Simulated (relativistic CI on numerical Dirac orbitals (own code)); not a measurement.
**Ions with 43 electrons, Bi XLI to No LX**

These numbers are calculated, not measured: Dirac-Coulomb-Breit CI, KLI orbitals optimised for each configuration, QED by a radiative potential, unscaled Slater integrals (own radial code, finite nucleus).

CI space (outside the closed core [Ar] 3d10): 4s2 4p6 4d7, 4s2 4p5 4d8, 4s2 4p6 4d6 4f, 4s2 4p6 4d6 5s, 4s 4p6 4d8, 4s2 4p6 4d5 5s2, 4s2 4p6 4d6 5p. Double excitations out of closed p, d and f shells are left out; levels of such configurations are missing from the list, as are those of other unlisted configurations, and high levels can miss mixing partners.

Energies above each ion's lowest level, in eV. Levels are followed by their leading LS label, which can pass from one level to another where the coupling changes.

```tsv
Ion	4s2 4p6 4d7 4F_9/2	4s2 4p6 4d7 2P_3/2	4s2 4p6 4d7 2D_5/2	4s2 4p6 4d7 4F_7/2	4s2 4p6 4d7 4P_3/2
Bi XLI	0	5.7453	9.3594	30.332	34.943
At XLIII	0	5.9655	9.793	34.708	39.499
Rn XLIV	0	6.0765	10.009	37.061	41.942
Fr XLV	0	6.1882	10.224	39.53	44.5
Ra XLVI	0	6.3005	10.439	42.118	47.178
Ac XLVII	?	?	?	?	?
Th XLVIII	0	6.5269	10.867	47.666	52.905
Pa XLIX	0	6.641	11.08	50.634	55.963
Cm LIV	0	7.2201	12.142	67.582	73.36
Bk LV	0	7.3376	12.354	71.423	77.291
Cf LVI	0	7.4557	12.565	75.425	81.384
Es LVII	0	7.5742	12.777	79.593	85.641
Fm LVIII	0	7.6933	12.988	83.93	90.07
Md LIX	0	7.8129	13.199	88.443	94.673
No LX	0	7.9331	13.41	93.135	99.457
```

Question: Fill in the row of Ac XLVII.

Answer: 4s2 4p6 4d7 4F_9/2 0, 4s2 4p6 4d7 2P_3/2 6.4134, 4s2 4p6 4d7 2D_5/2 10.653, 4s2 4p6 4d7 4F_7/2 44.829, 4s2 4p6 4d7 4P_3/2 49.978 (eV).

The lowest level keeps the configuration 4s2 4p6 4d7 and J = 9/2 throughout.

Between Z = 99 and 102 the energy of 4s2 4p6 4d7 2P_3/2 follows a local power law Z^1.6. For orientation: electrostatic splittings inside a shell grow about linearly with the screened charge, excitations that change n as its square, and fine structure as its fourth power; written in Z itself the exponents are larger, since the screened charge grows faster in proportion.

Timing: 15 timed runs behind this took 0.69 to 0.74 s of wall time each (median 0.7 s), on one thread of Arm Neoverse N1. The hosts were shared with other jobs.
